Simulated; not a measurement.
Results of a calculation; reference values are marked as such.
All-electron atom: No III in [Xe] 4f14 5d10 5f14 6s1 6p6 6d1 (not the ground configuration).

Code: a radial shooting solver on a logarithmic mesh with Libxc functionals. Model: scalar-relativistic Kohn-Sham, RPBE, spin-unpolarised, spherical densities, finite nucleus; Fermi nuclear charge, rms radius 5.9 fm (estimated from 0.836 A^(1/3) + 0.57 fm).

Energy parts (eV):
| part | energy |
|---|---|
| total | -994288.37 |
| kinetic | 1228705.65 |
| electron-nucleus | -2570363.43 |
| Hartree | 362932.28 |
| exchange-correlation | -15562.87 |

Orbitals (lengths in bohr, moments of r in powers of bohr; r(max) is where P^2 peaks):
orbital	occ.	eigenvalue (eV)	r(max)
1s	2	-149962.7	0.006633
2s	2	-29233.76	0.04084
2p	6	-23275.47	0.03613
3s	2	-7627.138	0.1166
3p	6	-6010.692	0.1221
3d	10	-4827.100	0.1004
4s	2	-2066.001	0.2584
4p	6	-1540.381	0.2815
4d	10	-1089.184	0.2839
4f	14	-638.7749	0.2421
5s	2	-491.6342	0.5237
5p	6	-322.2529	0.5885
5d	10	-166.4349	0.6545
6s	1	-82.9104	1.094
6p	6	-44.0061	1.340
5f	14	-25.2435	0.7830
7s	0	-17.2143	2.748
6d	1	-14.5357	1.970
7p	0	-11.1535	3.747

The highest occupied level is 6d at -14.536 eV. The configuration is held as typed, so some empty levels lie below it. Summed over all electrons, <r^2> = 55.16 bohr^2, which gives a Langevin (diamagnetic) susceptibility term of -43.7 x 10^-6 cm^3/mol. The density falls to 0.001 e/bohr^3 at r = 3.77 bohr. The electron density at the nucleus is 1.638e+07 e/bohr^3 (large components only).

The calculation behind this took 0.26 s of wall time on one thread (processor not recorded).
